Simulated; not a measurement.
Results of a calculation; reference values are marked as such.
All-electron atom: the platinum ion Pt4+ in [Kr] 4d10 4f14 5s2 5p5 5d7 (not the ground configuration). Code: a radial shooting solver on a logarithmic mesh with Libxc functionals. Model: Dirac Kohn-Sham, PW91, spin-unpolarised, spherical densities, finite nucleus; open shells fill j = l - 1/2 first; Fermi nuclear charge, rms radius 5.427 fm.

Spin-orbit splittings of the eigenvalues, e(l+1/2) - e(l-1/2), with zeta = 2 splitting/(2l+1) and mean radii in bohr:

| shell | occ. | splitting (eV) | zeta (eV) | <r> j=l-1/2 | <r> j=l+1/2 |
|---|---|---|---|---|---|
| 2p | 6 | 1729 | 1153 | 0.05906 | 0.06749 |
| 3p | 6 | 380.1 | 253.4 | 0.1768 | 0.1923 |
| 3d | 10 | 81.95 | 32.78 | 0.1676 | 0.1723 |
| 4p | 6 | 90.57 | 60.38 | 0.4178 | 0.4517 |
| 4d | 10 | 16.85 | 6.740 | 0.4615 | 0.4727 |
| 4f | 14 | 3.468 | 0.9909 | 0.5107 | 0.5178 |
| 5p | 5 | 15.63 | 10.42 | 1.017 | 1.107 |
| 5d | 7 | 1.833 | 0.7334 | 1.396 | 1.434 |

The run behind this took 0.21 s on one thread (processor not recorded).
